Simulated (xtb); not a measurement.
xtb input (GFN2-xTB):

```bash
xtb mol.xyz --gfn 2 --ohess tight --chrg 0 --uhf 1
```
mol.xyz:
```
22

C     -1.92738773    -2.00264446     0.50338315
C     -1.15658407    -0.77745194     1.00103350
C     -0.55645652     0.11468908    -0.06088221
C      0.00146637     1.40165009     0.63884738
C      0.51575883     2.40766040    -0.35527530
C      0.38990315    -0.57572631    -0.99463668
C      1.67131171    -1.12321687    -0.28430651
H     -1.19171818    -2.69658104     0.01128602
H     -2.60936771    -1.74236397    -0.22504852
H     -1.87880682    -0.23453814     1.66082602
H     -0.42562653    -1.15164824     1.73833144
H     -1.42485424     0.50382470    -0.65917057
H     -0.75026582     1.82302126     1.26277116
H      0.81833452     1.10229019     1.32311144
H      1.42926594     2.11776069    -0.89903170
H     -0.26077929     2.69403016    -1.03612991
H      0.79706116     3.34545890     0.18562962
H     -0.08953231    -1.40670156    -1.48452043
H      0.69008666     0.12432112    -1.78580700
H      2.23808131    -0.35652160     0.14213988
H      1.40123391    -1.89927527     0.47863490
H      2.29814070    -1.61593135    -1.03649465
```

Output:

```
           -------------------------------------------------
          |                Calculation Setup                |
           -------------------------------------------------

           -------------------------------------------------
          |                 G F N 2 - x T B                 |
           -------------------------------------------------

        Reference                      10.1021/acs.jctc.8b01176
      * Hamiltonian:
        H0-scaling (s, p, d)           1.850000    2.230000    2.230000
        zeta-weighting                 0.500000
      * Dispersion:
        s8                             2.700000
        a1                             0.520000
        a2                             5.000000
        s9                             5.000000
      * Repulsion:
        kExp                           1.500000    1.000000
        rExp                           1.000000
      * Coulomb:
        alpha                          2.000000
        third order                    shell-resolved
        anisotropic                    true
        a3                             3.000000
        a5                             4.000000
        cn-shift                       1.200000
        cn-exp                         4.000000
        max-rad                        5.000000

          ...................................................
          :                      SETUP                      :
          :.................................................:
          :  # basis functions                  43          :
          :  # atomic orbitals                  43          :
          :  # shells                           29          :
          :  # electrons                        43          :
          :  max. iterations                   250          :
          :  Hamiltonian                  GFN2-xTB          :
          :  restarted?                      false          :
          :  GBSA solvation                  false          :
          :  PC potential                    false          :
          :  electronic temp.          300.0000000     K    :
          :  accuracy                    1.0000000          :
          :  -> integral cutoff          0.2500000E+02      :
          :  -> integral neglect         0.1000000E-07      :
          :  -> SCF convergence          0.1000000E-05 Eh   :
          :  -> wf. convergence          0.1000000E-03 e    :
          :  Broyden damping             0.4000000          :
          :  net charge                          0          :
          :  unpaired electrons                  1          :
          ...................................................

 iter      E             dE          RMSdq      gap      omega  full diag
   1    -22.8085361 -0.228085E+02  0.264E+00    9.88       0.0  T
   2    -22.8620467 -0.535106E-01  0.144E+00    9.72       1.0  T
   3    -22.8632400 -0.119327E-02  0.705E-01   10.06       1.0  T
   4    -22.8633499 -0.109874E-03  0.171E-01    9.90       1.0  T
   5    -22.8636284 -0.278574E-03  0.576E-02    9.98       1.0  T
   6    -22.8636297 -0.128095E-05  0.189E-02    9.98       1.1  T
[...]
eigval :     1412.76  1414.93  1470.98  1483.97  1494.44  1504.11
eigval :     1509.28  1514.34  1517.36  2879.60  2916.29  2957.72
eigval :     2960.66  2981.46  2987.54  2995.00  3028.41  3029.44
eigval :     3031.70  3042.10  3046.35  3047.92  3129.79  3170.60
 reduced masses (amu)
   1:  8.81   2: 10.02   3: 10.01   4:  9.77   5: 10.09   6:  9.69   7:  7.48   8:  7.85
   9:  3.50  10:  2.51  11:  7.85  12:  2.26  13:  5.11  14:  7.81  15:  6.79  16:  8.43
  17:  6.43  18:  7.34  19:  6.83  20:  3.03  21:  6.23  22:  2.75  23:  4.49  24:  5.55
  25:  7.53  26:  3.48  27:  4.77  28:  5.54  29:  8.70  30:  7.97  31:  8.45  32:  6.83
  33:  6.79  34:  3.11  35:  3.37  36:  3.38  37:  2.35  38:  3.24  39:  5.34  40:  4.25
  41:  4.53  42:  2.64  43:  3.25  44:  3.11  45:  2.25  46:  1.88  47:  1.83  48:  1.56
  49:  1.56  50:  1.57  51:  1.68  52:  1.73  53:  1.74  54:  1.88  55:  1.87  56:  1.57
  57:  1.61  58:  1.70  59:  1.94  60:  1.88  61:  1.66  62:  1.85  63:  1.54  64:  1.43
  65:  1.45  66:  2.13
 IR intensities (km·mol⁻¹)
   1:  0.00   2:  0.01   3:  0.00   4:  0.03   5:  0.01   6:  0.03   7:  0.22   8:  0.04
   9:  1.77  10:  2.21  11:  0.09  12:  0.05  13:  0.57  14:  0.44  15:  0.30  16:  4.79
Molecule has no symmetry elements
It seems to be the C1 point group
  17: 10.62  18: 16.06  19: 18.56  20:  4.15  21:  2.38  22:  6.92  23:  5.61  24:  7.65
  25:  5.35  26:  1.77  27:  1.34  28:  1.95  29:  0.92  30: 11.42  31:  0.60  32:  2.62
  33:  0.44  34:  1.40  35:  0.21  36:  0.13  37:  1.53  38:  5.28  39:  1.93  40:  1.83
  41:  2.12  42:  3.15  43:  3.00  44:  1.12  45:  0.21  46:  0.89  47:  1.09  48:  3.44
  49:  0.66  50:  0.98  51:  1.41  52: 36.10  53: 41.35  54: 34.39  55: 53.18  56: 28.88
  57: 10.33  58: 60.90  59: 35.80  60: 78.46  61: 43.08  62: 36.07  63: 32.94  64: 37.27
  65: 27.75  66: 42.25
 Raman intensities (Ä⁴*amu⁻¹)
   1:  0.00   2:  0.00   3:  0.00   4:  0.00   5:  0.00   6:  0.00   7:  0.00   8:  0.00
   9:  0.00  10:  0.00  11:  0.00  12:  0.00  13:  0.00  14:  0.00  15:  0.00  16:  0.00
  17:  0.00  18:  0.00  19:  0.00  20:  0.00  21:  0.00  22:  0.00  23:  0.00  24:  0.00
  25:  0.00  26:  0.00  27:  0.00  28:  0.00  29:  0.00  30:  0.00  31:  0.00  32:  0.00
  33:  0.00  34:  0.00  35:  0.00  36:  0.00  37:  0.00  38:  0.00  39:  0.00  40:  0.00
  41:  0.00  42:  0.00  43:  0.00  44:  0.00  45:  0.00  46:  0.00  47:  0.00  48:  0.00
  49:  0.00  50:  0.00  51:  0.00  52:  0.00  53:  0.00  54:  0.00  55:  0.00  56:  0.00
  57:  0.00  58:  0.00  59:  0.00  60:  0.00  61:  0.00  62:  0.00  63:  0.00  64:  0.00
  65:  0.00  66:  0.00
 output can be read by thermo (or use thermo option).
 writing <g98.out> molden fake output.
 recommended (thermochemical) frequency scaling factor: 1.0
           -------------------------------------------------
          |             Thermodynamic Functions             |
           -------------------------------------------------

c1  symmetry found (for desy threshold:  0.10E+00) used in thermo

          ...................................................
          :                      SETUP                      :
          :.................................................:
          :  # frequencies                          60      :
          :  # imaginary freq.                       0      :
          :  linear?                             false      :
          :  only rotor calc.                    false      :
          :  symmetry                               c1      :
          :  rotational number                       1      :
          :  scaling factor                  1.0000000      :
          :  rotor cutoff                   50.0000000 cm⁻¹ :
          :  imag. cutoff                  -20.0000000 cm⁻¹ :
          :.................................................:

    mode    ω/cm⁻¹     T·S(HO)/kcal·mol⁻¹    T·S(FR)/kcal·mol⁻¹   T·S(vib)
   ------------------------------------------------------------------------
       1     63.77    -1.29304 ( 72.58%)    -0.98418 ( 27.42%)    -1.20834
       2     87.18    -1.10983 ( 90.24%)    -0.89164 (  9.76%)    -1.08853
       3    115.16    -0.94813 ( 96.57%)    -0.80924 (  3.43%)    -0.94336
       4    133.22    -0.86432 ( 98.05%)    -0.76609 (  1.95%)    -0.86241
       5    196.57    -0.64547 ( 99.58%)    -0.65089 (  0.42%)    -0.64550
       6    221.60    -0.58020 ( 99.74%)    -0.61541 (  0.26%)    -0.58030
       7    246.60    -0.52319 ( 99.83%)    -0.58375 (  0.17%)    -0.52329
       8    285.77    -0.44690 ( 99.91%)    -0.54009 (  0.09%)    -0.44699
   ------------------------------------------------------------------------

   temp. (K)  partition function   enthalpy   heat capacity  entropy
                                   cal/mol     cal/K/mol   cal/K/mol   J/K/mol
 298.15  VIB   633.                 4478.406     29.124     27.462
         ROT  0.302E+06              888.752      2.981     28.058
         INT  0.191E+09             5367.158     32.105     55.520
         TR   0.956E+27             1481.254      4.968     39.676
         TOT                        6848.4120    37.0731    95.1957   398.2987

       T/K    H(0)-H(T)+PV         H(T)/Eh          T*S/Eh         G(T)/Eh
   ------------------------------------------------------------------------
    298.15    0.109136E-01    0.210944E+00    0.452305E-01    0.165713E+00
Note: The following floating-point exceptions are signalling: IEEE_UNDERFLOW_FLAG IEEE_DENORMAL
normal termination of xtb
   ------------------------------------------------------------------------

         :::::::::::::::::::::::::::::::::::::::::::::::::::::
         ::                  THERMODYNAMIC                  ::
         :::::::::::::::::::::::::::::::::::::::::::::::::::::
         :: total free energy         -22.390877115191 Eh   ::
         ::.................................................::
         :: total energy              -22.556590081441 Eh   ::
         :: zero point energy           0.200029862672 Eh   ::
         :: G(RRHO) w/o ZPVE           -0.034316896422 Eh   ::
         :: G(RRHO) contrib.            0.165712966250 Eh   ::
         :::::::::::::::::::::::::::::::::::::::::::::::::::::

optimized geometry written to: xtbopt.xyz

           -------------------------------------------------
          | TOTAL ENERGY              -22.556590081441 Eh   |
          | TOTAL ENTHALPY            -22.345646579557 Eh   |
          | TOTAL FREE ENERGY         -22.390877115191 Eh   |
          | GRADIENT NORM               0.000131108198 Eh/α |
          | HOMO-LUMO GAP              10.069276046497 eV   |
           -------------------------------------------------

------------------------------------------------------------------------
------------------------------------------------------------------------
 total:
 SCF:
 ANC optimizer:
 analytical hessian:
```
